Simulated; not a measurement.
Kinetic energies: the exact non-interacting value of the Kohn-Sham orbitals and orbital-free approximations, in hartree. Species: Pb4+ [Xe] 4f14 5d10; Cr [Ar] 3d5 4s1. Calculated with a radial shooting solver on a logarithmic mesh with Libxc functionals: non-relativistic Kohn-Sham, exchange-only PBE, spin-polarised, spherical densities, point nucleus. Every spin shell is full or empty, so the densities are truly spherical. Functionals are evaluated on that one density, not self-consistently.

\begin{tabular}{lrr}
functional & Pb4+ & Cr \\ \hline
exact & 19519.6 & 1043.25 \\
Thomas-Fermi & 18626 & 973.24 \\
von Weizsacker & 6854.5 & 557.32 \\
TF + vW & 25481 & 1530.6 \\
TF + vW/9 & 19388 & 1035.2 \\
TF + vW/5 & 19997 & 1084.7 \\
LC94 & 19525 & 1043.0 \\
APBEK & 19529 & 1044.1 \\
revAPBEK & 19556 & 1047.0 \\
Perdew 92 & 19389 & 1035.3 \\
Thakkar & 19367 & 1039.2 \\
Pearson & 19358 & 1029.0 \\
LKT & 22599 & 1312.9 \\
PG1 & 21920 & 1258.4 \\
DePristo-Kress & 19482 & 1042.3 \\
\end{tabular}

Run times: of two timed runs behind this, the shorter needed 0.24 s of wall time and the longer 0.36 s, on one thread (processor not recorded).
